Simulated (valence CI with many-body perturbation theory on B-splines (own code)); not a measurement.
**Hyperfine factors and g values of Rg106+**

Calculated by valence CI with perturbative core correlation (CI+MBPT): three valence electrons over a frozen Dirac-Fock core [He], radial functions for each j: 11 s, 11 p, 10 d, 8 f, 5 g, 2 h, with the one-electron correlation potential Σ1, the two-electron term Σ2, the three-electron term Σ3, Breit, model QED; selected CI, second order for the rest, scaled by the run's own slope (own B-spline code, finite nucleus).

No measured spectrum was set against this ion. As an estimate, large intervals hold to a few tenths of a per cent, small ones and those within an open d or f shell to about a per cent. The start configuration was taken from a lighter ion of the sequence.

A/g_I is the dipole constant over the nuclear g factor μ/I (μ in nuclear magnetons, uniformly magnetised nucleus), B/Q the quadrupole constant per barn. Both hold the static response of the core; the bare values leave it out. Large factors of s and p1/2 electrons are usually good to 5 to 10 %; those of open d and f shells near neutrality can be off by tens of per cent, and small factors of p3/2, d and f electrons come from cancelling terms and can be off by a factor of two or in sign, in half-filled shells by more. B is blank for J = 1/2, where it vanishes, and for nearly pure S terms. Energies count from the lowest level.

Levels are named by their leading jj configuration (3d3/2^4 stands for four electrons in 3d with j = 3/2), which in mixed levels can hold well under half, so a name can repeat and another be missing. Letters in brackets count levels of one name in rising energy.

```tsv
Level	E (eV)	g	A/g_I (MHz)	A/g_I bare	B/Q (MHz/b)	B/Q bare
(2s^2 2p1/2) J=1/2	0	0.527	1.01e+08	1.01e+08		
(2s 2p1/2^2) J=1/2	510	1.884	2.44e+08	2.42e+08		
(2s^2 2p3/2) J=3/2	10879	1.247	3320000	3380000	7320000	7330000
(2s 2p1/2 2p3/2) J=3/2 [a]	11203	1.561	5.01e+07	4.96e+07	5640000	5650000
(2s 2p1/2 2p3/2) J=5/2	11238	1.230	7.12e+07	7.07e+07	6940000	6950000
(2s 2p1/2 2p3/2) J=3/2 [b]	11388	0.921	1630000	1970000	3390000	3400000
(2s 2p1/2 2p3/2) J=1/2	11395	1.274	-1.10e+08	-1.09e+08		
(2p1/2^2 2p3/2) J=3/2	11900	1.251	3130000	3290000	7190000	7200000
(2s 2p3/2^2) J=5/2	22116	1.369	5.19e+07	5.15e+07	364000	364000
(2s 2p3/2^2) J=1/2	22319	1.859	2.46e+08	2.44e+08		
(2s 2p3/2^2) J=3/2	22322	1.124	-4.54e+07	-4.48e+07	-302000	-302000
(2p1/2 2p3/2^2) J=3/2	22676	1.392	-1.65e+07	-1.63e+07	150000	150000
(2p1/2 2p3/2^2) J=5/2	22687	1.104	2.28e+07	2.29e+07	-10000	-10100
(2p1/2 2p3/2^2) J=1/2	22804	0.527	1.02e+08	1.01e+08		
(2s^2 3s) J=1/2	30197	1.945	7.24e+07	7.19e+07		
(2s^2 3p1/2) J=1/2	30347	0.620	3.16e+07	3.15e+07		
(2s 2p1/2 3s) J=1/2 [a]	30502	2.337	1.51e+08	1.50e+08		
(2s 2p1/2 3s) J=3/2	30531	1.449	1.40e+08	1.39e+08	-244000	-244000
(2s 2p1/2 3s) J=1/2 [b]	30612	0.549	1.27e+08	1.27e+08		
(2s 2p1/2 3p1/2) J=1/2 [a]	30620	0.186	212000	777000		
(2s 2p1/2 3p1/2) J=3/2	30647	1.003	1.26e+08	1.25e+08	-231000	-232000
(2s 2p1/2 3p1/2) J=1/2 [b]	30770	1.823	2.51e+08	2.48e+08		
(2p1/2^2 3s) J=1/2	31096	1.948	7.16e+07	7.09e+07		
(2p1/2^2 3p1/2) J=1/2	31197	0.609	3.20e+07	3.20e+07		
(2s^2 3p3/2) J=3/2	33564	1.296	1070000	1090000	2480000	2490000
(2s^2 3d3/2) J=3/2	33652	0.762	688000	689000	491000	493000
(2p3/2^3) J=3/2	33674	1.245	3180000	3340000	-7390000	-7400000
(2s 2p1/2 3p3/2) J=3/2 [a]	33866	1.386	1.17e+07	1.16e+07	2440000	2440000
(2s 2p1/2 3p3/2) J=5/2	33898	1.258	7.01e+07	6.96e+07	2230000	2230000
(2s 2p1/2 3p3/2) J=3/2 [b]	33912	1.178	3.65e+07	3.63e+07	708000	709000
(2s 2p1/2 3p3/2) J=1/2	33918	1.358	-1.14e+08	-1.13e+08		
(2s 2p1/2 3d3/2) J=3/2 [a]	33941	0.588	-1.54e+07	-1.52e+07	467000	468000
(2s 2p1/2 3d3/2) J=5/2	33974	0.939	6.99e+07	6.94e+07	257000	259000
(2s 2p1/2 3d3/2) J=3/2 [b]	33994	1.055	6.27e+07	6.21e+07	288000	289000
(2s 2p1/2 3d3/2) J=1/2	34001	0.467	-1.15e+08	-1.14e+08		
(2s^2 3d5/2) J=5/2	34322	1.165	251000	250000	464000	466000
(2p1/2^2 3p3/2) J=3/2	34434	1.294	634000	680000	2430000	2440000
(2p1/2^2 3d3/2) J=3/2	34503	0.761	583000	582000	467000	469000
(2s 2p1/2 3d5/2) J=5/2 [a]	34613	1.280	1.39e+07	1.37e+07	455000	457000
(2s 2p1/2 3d5/2) J=7/2	34645	1.175	4.99e+07	4.95e+07	212000	214000
```

The calculation behind this took 86 s (wall time) on one thread of Arm Neoverse V2. The host was shared with other jobs, which can slow a run.
